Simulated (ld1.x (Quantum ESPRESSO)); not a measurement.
## Ag (Z = 47): PAW pseudisation with PBE, fully relativistic reference atom.

* Element: Ag (Z = 47)
* Generator: ld1.x (Quantum ESPRESSO) 7.5
* Type: PAW
* Functional: PBE
* Relativity: fully relativistic
* Frozen core: [Ar] 3d10
* Valence charge: 19
* Reference configuration: 4s2 4p6 4d10 5s1 5p0
* Partial waves: 4s (bound): rcut 1.70, rcutus 1.80 bohr; 5s (bound): rcut 1.70, rcutus 1.80 bohr; 4p (bound): rcut 1.35, rcutus 1.50 bohr; 5p (bound, empty): rcut 1.35, rcutus 1.50 bohr; 4d (bound): rcut 1.60, rcutus 2.10 bohr; 4d channel at 1.4 Ry: rcut 1.60, rcutus 2.10 bohr
* Local potential: all-electron potential smoothed inside 1.15 bohr (lloc = -1)
* Core correction: Bessel-smoothed model core, default radius (core density twice the valence density)
* Augmentation charge: PSQ, inside the norm-conserving radii

Open shells are filled in proportion to 2j + 1 (rel_dist='average').

What the tests gave:

```
Configuration tests                       : test run stopped at test 1 of 7 (negative rho)
Density cutoff estimated by the generator : 241 Ry
```

The ghost test of this file was not conclusive.

Generation and tests took about 2.4 s on one core of a shared server CPU.
